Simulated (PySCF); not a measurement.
Field gradients from PBE0/pcSseg-1 densities (PySCF, non-relativistic) at GFN2-xTB geometries, isolated species, one conformer each; χzz is the principal value of largest magnitude, with Q(17O) = −0.0256 b. Where η is near 1, a small change in the tensor can flip the sign of χzz. GFN2-xTB bond lengths can be off by several hundredths of an ångström, more for odd bonds, and the gradients follow them. A larger basis could move these couplings by a tenth or more.

Q: These 17O couplings (χzz in MHz, η) are listed in rising order: (-11.22, 0.31); (-10.28, 0.31); (8.858, 0.30); (9.861, 0.44); (11.89, 0.96); (12.73, 0.80). Assign them to: O4 (amide oxygen) in `[CH3:1][NH:2][C:3](=[O:4])/[CH:5]=[CH:6]\[CH2:7][OH:8]`; the carbonyl oxygen of `C=CC(=C)C(=O)Cl`; the silyl ether oxygen of `C#C/C=N\[SiH2]OC`; O7 (cyclic ether oxygen) in `[CH3:1][NH:2][C:3](=[O:4])[CH:5]1[CH2:6][O:7][CH2:8]1`; O7 (silyl ether oxygen) in `[CH3:1][O:2][Si:3]([NH2:4])([O:5][CH3:6])[O:7][CH2:8][C:9]#[N:10]`; the ether oxygen of `COCC[SiH2]/N=C(\C)C#N`.

A: -11.22 MHz, η 0.31: O7 (silyl ether oxygen) in `[CH3:1][O:2][Si:3]([NH2:4])([O:5][CH3:6])[O:7][CH2:8][C:9]#[N:10]`; -10.28 MHz, η 0.31: the silyl ether oxygen of `C#C/C=N\[SiH2]OC`; 8.858 MHz, η 0.30: O4 (amide oxygen) in `[CH3:1][NH:2][C:3](=[O:4])/[CH:5]=[CH:6]\[CH2:7][OH:8]`; 9.861 MHz, η 0.44: the carbonyl oxygen of `C=CC(=C)C(=O)Cl`; 11.89 MHz, η 0.96: the ether oxygen of `COCC[SiH2]/N=C(\C)C#N`; 12.73 MHz, η 0.80: O7 (cyclic ether oxygen) in `[CH3:1][NH:2][C:3](=[O:4])[CH:5]1[CH2:6][O:7][CH2:8]1`.

All sites together:

```tsv
nucleus	site	Vzz (au)	η	χzz (MHz)
17O	O4 (amide oxygen) in [CH3:1][NH:2][C:3](=[O:4])/[CH:5]=[CH:6]\[CH2:7][OH:8]	-1.473	0.30	8.858
17O	the carbonyl oxygen of C=CC(=C)C(=O)Cl	-1.639	0.44	9.861
17O	the silyl ether oxygen of C#C/C=N\[SiH2]OC	1.709	0.31	-10.28
17O	O7 (cyclic ether oxygen) in [CH3:1][NH:2][C:3](=[O:4])[CH:5]1[CH2:6][O:7][CH2:8]1	-2.117	0.80	12.73
17O	O7 (silyl ether oxygen) in [CH3:1][O:2][Si:3]([NH2:4])([O:5][CH3:6])[O:7][CH2:8][C:9]#[N:10]	1.865	0.31	-11.22
17O	the ether oxygen of COCC[SiH2]/N=C(\C)C#N	-1.977	0.96	11.89
```

Time and hardware: 6 timed runs behind this (PBE0/pcSseg-1 NMR shielding; inputs of 12 to 22 atoms) needed 16 to 55 s of wall time each (median 41 s), on one thread of various Arm Neoverse and Intel Xeon processors (where recorded). Some hosts were shared with other jobs.
